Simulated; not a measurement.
# CH6AlClGe: where a starting geometry ends

The starting geometry of this gas-phase singlet was optimised with GFN2-xTB.

```yaml
atoms:
  - { symbol: C, position_ang: [-0.5723, 0.5525, 2.3163] }
  - { symbol: Al, position_ang: [0.0758, -0.8979, -0.7591] }
  - { symbol: Cl, position_ang: [1.4712, 0.5265, -1.1024] }
  - { symbol: Ge, position_ang: [-1.4312, -1.0778, 1.4924] }
  - { symbol: H, position_ang: [-0.1864, -1.9893, -1.8177] }
  - { symbol: H, position_ang: [0.1654, 0.9916, 1.6425] }
  - { symbol: H, position_ang: [-0.0741, 0.2878, 3.2500] }
  - { symbol: H, position_ang: [-1.3264, 1.3075, 2.5429] }
  - { symbol: H, position_ang: [-1.4093, -0.2073, -0.3055] }
  - { symbol: H, position_ang: [0.3268, -1.6437, 0.7477] }
```

Question: Where would you expect an optimisation with r2SCAN-D4/def2-SVP to take it?

Answer: New bonds form, giving a structure with H9 bridging Ge4 and Al2, H10 bridging Ge4 and Al2, given below by its coordinates. Contacts that close: Ge4–H9 (2.00 → 1.74 Å), Ge4–H10 (1.99 → 1.74 Å).

The energy falls by 0.45 eV over 9 steps:

| step | E − E(last) (eV) |
| --- | --- |
| 1 | 0.445 |
| 2 | 0.022 |
| 3 | 0.006 |
| 4 | 0.004 |
| 5 | 0.001 |
| 6 | 0.000 |
| 7 | 0.000 |
| 8 | 0.000 |
| 9 | 0.000 |

Final geometry (Å):

```yaml
atoms:
  - { symbol: C, position_ang: [-0.5131, 0.5717, 2.2475] }
  - { symbol: Al, position_ang: [0.0656, -0.9191, -0.7732] }
  - { symbol: Cl, position_ang: [1.4817, 0.6383, -0.9913] }
  - { symbol: Ge, position_ang: [-1.3814, -1.0543, 1.4537] }
  - { symbol: H, position_ang: [-0.1367, -1.9899, -1.9105] }
  - { symbol: H, position_ang: [0.2574, 1.0679, 1.6404] }
  - { symbol: H, position_ang: [-0.0674, 0.2716, 3.2102] }
  - { symbol: H, position_ang: [-1.3122, 1.2981, 2.4697] }
  - { symbol: H, position_ang: [-1.4652, -0.3661, -0.1422] }
  - { symbol: H, position_ang: [0.1109, -1.6683, 0.8030] }
```

Frequencies at the end are all real (lowest 99 cm⁻¹). Run with an electronic-structure code, 13 s on 2 threads of Intel(R) Xeon(R) 6975P-C (Granite Rapids) (shared host).
